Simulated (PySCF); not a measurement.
# ²⁹Si chemical shifts

Level of theory: GFN2-xTB geometry, σ from GIAO-PBE0/pcSseg-1, in PySCF 2.14.0 with density-fitted response routines (averaged over atoms made equivalent by symmetry, fast rotation or ring inversion, non-relativistic, gas phase, single conformer).

Shieldings were converted by a linear fit to measured shifts: ²⁹Si (scatter 8.9 ppm rms, 25.8 ppm with the 6 outliers that the fit left out vs TMS, solution or neat liquid). A few per cent of atoms miss by over 2 rms, more outside the fitted compound classes.

Give the ²⁹Si shifts of `CC[SiH](CC)CC`, `CC(C)(C)[SiH2]O`, `C=C(Cl)[Si@@H]1C[Si@H](C)[SiH2]O1`, `CCN[SiH2]F`, `CS[Si@@H]1NCC[Si@@H]1S`, `C/C(=C/F)O[SiH2]CF`, `CO[C@@H](F)[SiH2][SiH2]C[SiH3]`, `[SiH3]OC1=C[SiH2]C1([SiH3])[SiH3]`, `CCN1[SiH2]CN[Si@H]1C`.

Answers


| compound | environment | δ (ppm) |
| --- | --- | --- |
| CC[SiH](CC)CC | silicon bonded to 3 C, H | -12.5 |
| CC(C)(C)[SiH2]O | silicon bonded to C, O, 2 H | -12.2 |
| [CH2:1]=[C:2]([Cl:3])[Si@@H:4]1[CH2:5][Si@H:6]([CH3:7])[SiH2:8][O:9]1 | Si4: silicon bonded to 2 C, O, H, in a 5-membered ring | -14.8 |
| [CH2:1]=[C:2]([Cl:3])[Si@@H:4]1[CH2:5][Si@H:6]([CH3:7])[SiH2:8][O:9]1 | Si8: silicon bonded to O, Si, 2 H, in a 5-membered ring | -20.4 |
| [CH2:1]=[C:2]([Cl:3])[Si@@H:4]1[CH2:5][Si@H:6]([CH3:7])[SiH2:8][O:9]1 | Si6: silicon bonded to 2 C, Si, H, in a 5-membered ring | -39.2 |
| CCN[SiH2]F | silicon bonded to F, N, 2 H | -24.1 |
| [CH3:1][S:2][Si@@H:3]1[NH:4][CH2:5][CH2:6][Si@@H:7]1[SH:8] | Si3: silicon bonded to N, S, Si, H, in a 5-membered ring | -16.6 |
| [CH3:1][S:2][Si@@H:3]1[NH:4][CH2:5][CH2:6][Si@@H:7]1[SH:8] | Si7: silicon bonded to C, S, Si, H, in a 5-membered ring | -28.6 |
| C/C(=C/F)O[SiH2]CF | silicon bonded to C, O, 2 H | -27.5 |
| [CH3:1][O:2][C@@H:3]([F:4])[SiH2:5][SiH2:6][CH2:7][SiH3:8] | Si5: silicon bonded to C, Si, 2 H | -66.4 |
| [CH3:1][O:2][C@@H:3]([F:4])[SiH2:5][SiH2:6][CH2:7][SiH3:8] | Si8: silicon bonded to C, 3 H | -66.9 |
| [CH3:1][O:2][C@@H:3]([F:4])[SiH2:5][SiH2:6][CH2:7][SiH3:8] | Si6: silicon bonded to C, Si, 2 H | -70.0 |
| [SiH3:1][O:2][C:3]1=[CH:4][SiH2:5][C:6]1([SiH3:7])[SiH3:8] | Si1: silicon bonded to O, 3 H | -41.0 |
| [SiH3:1][O:2][C:3]1=[CH:4][SiH2:5][C:6]1([SiH3:7])[SiH3:8] | Si5: silicon bonded to 2 C, 2 H, in a 4-membered ring | -56.9 |
| [SiH3:1][O:2][C:3]1=[CH:4][SiH2:5][C:6]1([SiH3:7])[SiH3:8] | Si7/8: silicon bonded to C, 3 H (×2) | -59.8 |
| [CH3:1][CH2:2][N:3]1[SiH2:4][CH2:5][NH:6][Si@H:7]1[CH3:8] | Si7: silicon bonded to C, 2 N, H, in a 5-membered ring | -15.7 |
| [CH3:1][CH2:2][N:3]1[SiH2:4][CH2:5][NH:6][Si@H:7]1[CH3:8] | Si4: silicon bonded to C, N, 2 H, in a 5-membered ring | -33.7 |

Run times: 9 timed runs behind this (PBE0/pcSseg-1 NMR shielding; inputs of 13 to 23 atoms) took 14 s to 1.9 min of wall time each (median 62 s), on one thread of various AMD EPYC, Arm Neoverse and Intel Xeon processors (where recorded). Some hosts were shared with other jobs.
